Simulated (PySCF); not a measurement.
A species of formula C8H14OSi has this rotational fingerprint, computed with PBE0/pcSseg-1 in PySCF (dipole) on a GFN2-xTB geometry, gas phase:

```
Rotational constants : A = 2896, B = 319.8, C = 295.0 MHz
Dipole components    : |μa| = 0.74 D, |μb| = 1.78 D, |μc| = 0.71 D
Inertial defect      : -41.90 u·Å²
κ                    : -0.98
```

Question: Which structure is it? (One computed conformer of each.)
A. `[CH3:1][C:2]#[C:3][SiH2:4][O:5][CH2:6]/[CH:7]=[CH:8]/[CH2:9][CH3:10]` with C3–Si4–O5–C6 -57°, Si4–O5–C6–C7 179°, O5–C6–C7–C8 125°, C7–C8–C9–C10 118°
B. `[CH2:1]=[C:2]([CH:3]=[O:4])[SiH2:5][CH:6]1[CH2:7][CH2:8][CH2:9][CH2:10]1` with C1–C2–C3–O4 177°, C1–C2–Si5–C6 4°, C2–Si5–C6–C7 -173°, Si5–C6–C7–C8 -167°, C6–C7–C8–C9 31°, C7–C8–C9–C10 -7°, C8–C9–C10–C6 -19°
C. `[CH3:1][C:2](=[O:3])[C:4]#[C:5][CH2:6][CH2:7][SiH:8]([CH3:9])[CH3:10]` with C5–C6–C7–Si8 180°, C6–C7–Si8–C9 -64°
D. `[CH2:1]=[C:2]([CH3:3])[C@@:4]1([SiH3:5])[CH2:6][C@H:7]1[C:8]([CH3:9])=[O:10]` with C1–C2–C4–Si5 79°, C6–C7–C8–C9 -159°

Answer: A. It is CC#C[SiH2]OC/C=C/CC, a near-prolate asymmetric top, point group C1. The candidates at the same level (rigid rotor, commonest isotopes):

```
                           SMILES  A (MHz)  B (MHz)  C (MHz)  μa (D)  μb (D)  μc (D)  Δ (u·Å²)  point group                        rotor
            C=C(C=O)[SiH2]C1CCCC1     2732    549.0    488.7    1.61    2.89    0.88    -71.49           C1  near-prolate asymmetric top
             CC(=O)C#CCC[SiH](C)C     2910    314.6    309.3    2.81    0.07    2.42   -146.20           C1  near-prolate asymmetric top
              CC#C[SiH2]OC/C=C/CC     2896    319.8    295.0    0.74    1.78    0.71    -41.90           C1  near-prolate asymmetric top
C=C(C)[C@@]1([SiH3])C[C@H]1C(C)=O     1488    918.8    754.5    0.68    2.07    0.23   -219.90           C1               asymmetric top
```

`C=C(C)[C@@]1([SiH3])C[C@H]1C(C)=O` has B 187 % too high; `C=C(C=O)[SiH2]C1CCCC1` has B 72 % too high; `CC(=O)C#CCC[SiH](C)C` has C 5 % too high. No structure here is proved a minimum.

Cost: 4 timed runs behind this (PBE0/pcSseg-1 NMR shielding; inputs of 24 atoms) needed 64 s to 3.2 min of wall time each, on one thread of various Arm Neoverse and Intel Xeon processors. The hosts were shared with other jobs, which can slow a run.
